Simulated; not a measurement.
Values are calculated unless marked as measured or tabulated.
All-electron atom: Se XV in [Ar] 3d2.

Code: a radial shooting solver on a logarithmic mesh with Libxc functionals. Model: scalar-relativistic Kohn-Sham, r2SCAN, spin-unpolarised, spherical densities, finite nucleus; meta-GGA in the generalised Kohn-Sham scheme; Fermi nuclear charge, rms radius 4.14 fm.

Energy parts (hartree):
| part | energy |
|---|---|
| total | -2337.36858 |
| kinetic | 2387.85730 |
| electron-nucleus | -5296.93967 |
| Hartree | 645.05220 |
| exchange-correlation | -73.33840 |

Orbitals (lengths in bohr, moments of r in powers of bohr):
| orbital | occ. | eigenvalue (hartree) | <r> | <r^2> | <1/r> |
|---|---|---|---|---|---|
| 1s | 2 | -477.4600 | 0.04410 | 0.002619 | 34.55 |
| 2s | 2 | -76.32292 | 0.1949 | 0.04474 | 7.679 |
| 2p | 6 | -69.12684 | 0.1704 | 0.03546 | 7.496 |
| 3s | 2 | -22.39484 | 0.5225 | 0.3109 | 2.760 |
| 3p | 6 | -20.04633 | 0.5197 | 0.3117 | 2.648 |
| 3d | 2 | -16.41207 | 0.4861 | 0.2772 | 2.478 |
| 4s | 0 | -9.76109 | 1.096 | 1.348 | 1.295 |
| 4p | 0 | -8.92728 | 1.132 | 1.446 | 1.233 |
| 4d | 0 | -7.69209 | 1.169 | 1.563 | 1.142 |
| 4f | 0 | -6.61340 | 1.126 | 1.435 | 1.022 |

The highest occupied level is 3d at -446.60 eV. Summed over all electrons, <r^2> = 3.354 bohr^2, which gives a Langevin (diamagnetic) susceptibility term of -2.66 x 10^-6 cm^3/mol. For comparison, the ionisation energy in NIST's Atomic Spectra Database is 473 eV (theoretical). In exact Kohn-Sham theory the highest level is minus the ionisation energy, but local and semilocal functionals leave it too shallow, through self-interaction and a potential that decays too fast; potentials with the right tail come closer. The electron density at the nucleus is 4.034e+04 e/bohr^3 (large components only). The density falls to 0.001 e/bohr^3 at r = 1.46 bohr.

Beside tabulated values, note that spin-unpolarised runs miss the spin-polarisation part of the exchange energy of open shells.

Time and hardware: the calculation behind this took 0.1 s of wall time on one thread (processor not recorded).
